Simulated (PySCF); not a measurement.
## MBe for M along the halogens

MP2 with double-zeta basis sets in PySCF, for the lowest determinant that a PBE0 search found; no spin–orbit coupling. De refers to high-spin ground-configuration atoms.

| M | basis | reference, frozen orbitals | state (unpaired electrons) | Re (Å) | ωe (cm⁻¹) | De (eV) |
| --- | --- | --- | --- | --- | --- | --- |
| F | aug-cc-pVDZ | UHF, 1 | doublet (σ ↑) | 1.411 | 1177 | 6.11 |
| Cl | def2-SVP | UHF, 5 | doublet (σ ↑) | 1.844 | 821 | 3.90 |
| I | def2-SVP | UHF, 4 | doublet (σ ↑) | 2.221 | 602 | 2.60 |
| At | cc-pVDZ/cc-pVDZ-PP | UHF, 4 | doublet (σ ↑) | 2.284 | 588 | 2.41 |

Question: The row for M = Br is missing. Estimate Re, ωe and De as the mean of the rows for Cl and I, and compare with the calculation.

Answer: The means are 2.033 Å, 712 cm⁻¹ and 3.25 eV. UHF-MP2 in def2-SVP gives BeBr as a doublet (σ ↑) with Re = 2.000 Å, ωe = 694 cm⁻¹, De = 3.38 eV, so the estimate is off by +3.3 pm, +3 % and -0.13 eV.

The rows differ in basis set, which adds steps of its own.

Correlated steps freeze the inner cores (1 to 9 orbitals); shallow outer-core shells are correlated. Correlated levels converge slowly with the basis: in double zeta they bind strong bonds too weakly, by up to about 1 eV, and carry superposition errors of some tenths. Spin–orbit coupling is left out, which matters for elements this heavy, above all for dissociation energies. States were picked by a PBE0 search and need not be the measured ground states.
